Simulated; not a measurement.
Cost and result up the ladder for MoMe6 (C6H18Mo) (25 atoms). Total charge 0; singlet. Geometry: r2SCAN-D4/def2-SVP.

| atom | x (Å) | y (Å) | z (Å) |
| --- | --- | --- | --- |
| Mo1 | 0.192 | -0.094 | -0.074 |
| C2 | -0.321 | 1.489 | 1.343 |
| H3 | -1.387 | 1.660 | 1.537 |
| H4 | 0.114 | 2.400 | 0.894 |
| H5 | 0.196 | 1.290 | 2.297 |
| C6 | 2.054 | 0.496 | 0.737 |
| H7 | 2.301 | 1.567 | 0.733 |
| H8 | 2.759 | -0.038 | 0.069 |
| H9 | 2.179 | 0.099 | 1.759 |
| C10 | -1.475 | 0.973 | -0.999 |
| H11 | -2.247 | 1.372 | -0.330 |
| H12 | -1.932 | 0.220 | -1.667 |
| H13 | -1.072 | 1.790 | -1.620 |
| C14 | 0.753 | 0.078 | -2.105 |
| H15 | 1.100 | 1.103 | -2.320 |
| H16 | 0.028 | -0.227 | -2.874 |
| H17 | 1.628 | -0.601 | -2.147 |
| C18 | -1.590 | -0.816 | 0.966 |
| H19 | -1.982 | -1.696 | 0.428 |
| H20 | -2.402 | -0.097 | 1.126 |
| H21 | -1.206 | -1.151 | 1.947 |
| C22 | 0.499 | -2.180 | 0.090 |
| H23 | 0.371 | -2.649 | 1.076 |
| H24 | 1.561 | -2.269 | -0.216 |
| H25 | -0.119 | -2.718 | -0.650 |

The program on 4 threads of Arm Neoverse V2 on a shared host. Times are rough, and most runs start from the orbitals of an earlier one. ωB97M-V/def2-TZVP serves as the yardstick here, not as an exact answer. Differences are given only for rows in sets of like size (and for xTB, whose basis is part of the method), since another set adds its own error. Binding counts from free atoms at the same level (Mo septet, C triplet, H doublet; other spins of the atoms weren't run), without zero-point energy or a counterpoise term.

In the def2 sets Mo takes a core potential, while STO-3G treats all electrons; there is no spin–orbit coupling. B3LYP takes the VWN-RPA correlation. Correlated methods freeze 6 core orbitals; core or outer-core shells of Mo are correlated, in sets that lack core-valence functions.

Correlated methods converge slowly with the basis.

```csv
level,functions,wall time
HF/STO-3G,75,0.65 s
PBE-D4/def2-SVP,205,3 s
PBE0-D4/def2-SVP,205,4.3 s
PBE-D4/def2-TZVP (with forces),334,6.5 s
PBE0-D4/def2-TZVP,334,8.5 s
B3LYP-D4/def2-TZVP,334,9 s
PBE-D4/def2-TZVPD,424,9 s
r2SCAN-D4/def2-TZVP,334,10 s
CAM-B3LYP-D4/def2-TZVP,334,10 s
MP2/def2-TZVP,334,10 s
PBE0-D4/def2-TZVPD,424,12 s
CAM-B3LYP-D4/def2-TZVPD,424,18 s
ωB97M-V/def2-TZVP,334,25 s
```

Estimate what each level gives for the binding energy per atom (eV).


```json
{"level": "HF/STO-3G", "binding energy per atom (eV)": "3.54", "difference from ωB97M-V/def2-TZVP (eV)": "–", "remarks": "–"}
{"level": "PBE-D4/def2-SVP", "binding energy per atom (eV)": "3.81", "difference from ωB97M-V/def2-TZVP (eV)": "–", "remarks": "–"}
{"level": "PBE0-D4/def2-SVP", "binding energy per atom (eV)": "3.72", "difference from ωB97M-V/def2-TZVP (eV)": "–", "remarks": "–"}
{"level": "PBE-D4/def2-TZVP (with forces)", "binding energy per atom (eV)": "3.79", "difference from ωB97M-V/def2-TZVP (eV)": "0.09", "remarks": "–"}
{"level": "PBE0-D4/def2-TZVP", "binding energy per atom (eV)": "3.70", "difference from ωB97M-V/def2-TZVP (eV)": "0.00", "remarks": "–"}
{"level": "B3LYP-D4/def2-TZVP", "binding energy per atom (eV)": "3.73", "difference from ωB97M-V/def2-TZVP (eV)": "0.03", "remarks": "–"}
{"level": "PBE-D4/def2-TZVPD", "binding energy per atom (eV)": "3.79", "difference from ωB97M-V/def2-TZVP (eV)": "0.09", "remarks": "–"}
{"level": "r2SCAN-D4/def2-TZVP", "binding energy per atom (eV)": "3.72", "difference from ωB97M-V/def2-TZVP (eV)": "0.02", "remarks": "–"}
{"level": "CAM-B3LYP-D4/def2-TZVP", "binding energy per atom (eV)": "3.72", "difference from ωB97M-V/def2-TZVP (eV)": "0.02", "remarks": "–"}
{"level": "MP2/def2-TZVP", "binding energy per atom (eV)": "3.63", "difference from ωB97M-V/def2-TZVP (eV)": "-0.07", "remarks": "test for broken spin undecided"}
{"level": "PBE0-D4/def2-TZVPD", "binding energy per atom (eV)": "3.71", "difference from ωB97M-V/def2-TZVP (eV)": "0.00", "remarks": "–"}
{"level": "CAM-B3LYP-D4/def2-TZVPD", "binding energy per atom (eV)": "3.72", "difference from ωB97M-V/def2-TZVP (eV)": "0.02", "remarks": "–"}
{"level": "ωB97M-V/def2-TZVP", "binding energy per atom (eV)": "3.70", "difference from ωB97M-V/def2-TZVP (eV)": "0.00", "remarks": "–"}
```
